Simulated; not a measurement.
Ar+, configuration [He] 2s2 2p5.75 3s2 3p5.25 (fractional occupations, a model configuration). All-electron calculation, scalar-relativistic Kohn-Sham, BLYP, spin-polarised, spherical densities, point nucleus; open shells are filled with parallel spins first. Program: a radial shooting solver on a logarithmic mesh with Libxc functionals.

Local quantities along the radius. ELF = 1/(1 + alpha^2) is the electron localisation function; alpha = (tau - tau_W)/tau_unif compares the Pauli kinetic energy density with that of the uniform gas (summed over spins); -r V(r) is the screened charge that the Kohn-Sham potential of spin up presents (atomic units). tau is taken from the large components.

r (bohr)    ELF    alpha  -r V(r)
0.002797  1.000  0.01151    17.89
0.003556  1.000  0.01175    17.85
0.004521  1.000  0.01216    17.80
0.005747  1.000  0.01278    17.73
0.007306  1.000  0.01370    17.64
0.009287  1.000  0.01503    17.53
0.01181   1.000  0.01695    17.39
0.01501   1.000  0.01982    17.22
0.01893   0.999  0.02405    17.00
0.02406   0.999  0.03103    16.73
0.03059   0.998  0.04296    16.39
0.03889   0.996  0.06496    15.98
0.04943   0.988   0.1093    15.48
0.06284   0.959   0.2079    14.90
0.07989   0.836   0.4429    14.21
0.1016    0.516   0.9685    13.43
0.1291    0.263    1.672    12.53
0.1641    0.278    1.610    11.54
0.2086    0.531   0.9403    10.52
0.2652    0.772   0.5428    9.422
0.3372    0.853   0.4156    8.287
0.4286    0.809   0.4854    7.178
0.5449    0.448    1.111    6.118
0.6927    0.105    2.921    5.108
0.8736    0.265    1.665    4.260
1.111     0.779   0.5330    3.527
1.412     0.876   0.3760    2.800
1.795     0.833   0.4485    2.227
2.282     0.659   0.7191    1.833
2.9       0.311    1.487    1.598
3.687     0.058    4.037    1.476
4.687     0.004    15.53    1.278

On this mesh the ELF has minima near r = 0.15, 0.69 bohr, which separate the shells, and maxima near 0.34 (0.85), 1.4 (0.88).

Self-consistent cycle (total energy in hartree, residual of the potential): 1: -526.518216, 2e+00; 2: -526.707460, 1e+00; 3: -526.792081, 2e-01; 4: -526.793737, 4e-02; 5: -526.793881, 6e-03; 6: -526.793884, 7e-04; 7: -526.793884, 7e-06; 8: -526.793884, 1e-05; 9: -526.793884, 1e-06; 10: -526.793884, 6e-07; 11: -526.793884, 3e-07; 12: -526.793884, 3e-09.

Cost: the run behind this took 0.19 s of wall time on one thread of Intel Xeon Platinum 8259CL. The host was shared with other jobs.
